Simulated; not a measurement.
Compare A (`CCOc1ccccc1`) with its isomer B (`Cc1cc(C)cc(O)c1`).

Gas-phase electronic energies from the program, PBE0-D4/def2-TZVP geometries. CCSD(T)/CBS is the MP2 limit (def2-TZVPP, def2-QZVPP) plus CCSD(T) − MP2 in def2-TZVPP, frozen cores. DFT in def2-TZVPP. Each species was taken in one conformer, which may not be the lowest.

A:

Z-matrix (Å, degrees):
```
C
C 1 1.506
H 1 1.091 2 110.7
H 1 1.091 2 110.7 3 120.2
H 1 1.092 2 110.0 3 -119.9
O 2 1.413 1 107.8 3 -60.0
H 2 1.098 1 110.8 3 179.8
H 2 1.098 1 110.8 3 60.2
C 6 1.352 2 118.3 1 -179.6
C 9 1.394 6 115.9 2 179.7
C 9 1.391 6 124.4 2 -0.3
C 10 1.381 9 120.1 6 -180.0
H 10 1.083 9 118.5 6 0.0
C 11 1.390 9 119.5 6 180.0
H 11 1.082 9 121.0 6 -0.0
C 12 1.391 10 120.6 9 -0.0
H 12 1.084 10 119.4 9 180.0
H 14 1.084 11 119.0 9 -180.0
H 16 1.083 12 120.5 10 180.0
```

B:

Z-matrix (Å, degrees):
```
C
C 1 1.499
H 1 1.094 2 111.1
H 1 1.093 2 111.2 3 119.4
H 1 1.091 2 111.2 3 -120.2
C 2 1.387 1 121.0 3 116.3
C 2 1.392 1 120.1 3 -63.2
C 6 1.394 2 121.3 1 -179.6
H 6 1.085 2 119.3 1 0.3
C 7 1.386 2 120.2 1 179.5
H 7 1.087 2 119.9 1 -0.3
C 8 1.499 6 120.4 2 -178.5
C 8 1.386 6 119.1 2 0.2
O 10 1.357 7 122.3 2 -179.8
H 12 1.094 8 110.7 6 82.9
H 12 1.092 8 111.3 6 -36.4
H 12 1.091 8 111.4 6 -157.5
H 13 1.084 8 121.1 6 179.7
H 14 0.961 10 109.1 7 0.1
```

Problem. Which is lower in electronic energy at CCSD(T)/CBS, and by how much? (Estimate.)

Solution. The program gave: B, by 11.9 kcal/mol.

Problem. Give E(B) − E(A) in kcal/mol with CCSD(T)/def2-SVP, PBE0-D4, B2PLYP, CCSD/def2-TZVPP, CCSD(T)/def2-TZVPP, HF/def2-TZVPP, BLYP-D4. (Best estimate.)

Solution. Computed: CCSD(T)/def2-SVP -11.5, PBE0-D4 -12.8, B2PLYP -11.1, CCSD/def2-TZVPP -11.4, CCSD(T)/def2-TZVPP -11.7, HF/def2-TZVPP -9.1, BLYP-D4 -10.9. None reverses the order clearly.

Largest T1 diagnostic: 0.011.

Leaving LDA and LC-ωPBE aside and taking each functional with its dispersion term where it has one, the values, not all of them listed here, spread over 2.0 kcal/mol, from PBE-QIDH to CAM-B3LYP-D4. LDA lies −0.8 kcal/mol from PBE without D4. The D4 term adds −0.8 kcal/mol with B3LYP and −0.5 kcal/mol with PBE0; it sums over pairs of atoms, weighted by their polarisabilities, and B3LYP, whose exchange is more repulsive, gets the larger term.

B3LYP here is the variant with VWN-RPA as its local correlation; programs differ in this.

Wall times of runs on species here (19 atoms): PBE0-D4/def2-TZVPP single point (2 runs), 2.2 to 2.7 s each; B3LYP-D4/def2-TZVPP single point (2 runs), 2.6 to 3 s each; LC-wPBE/def2-TZVPP single point (2 runs), 2.7 to 3.4 s each; CAM-B3LYP-D4/def2-TZVPP single point (2 runs), 2.6 to 5 s each; MP2/def2-QZVPP single point (2 runs), 7.5 to 8.5 s each; PBE0-D4/def2-TZVP relaxation (2 runs), 10 to 97 s each. They ran on one NVIDIA H100 GPU, with 2 threads of AMD EPYC 7R13. The hosts and some GPUs were shared with other jobs. The program was a development build.
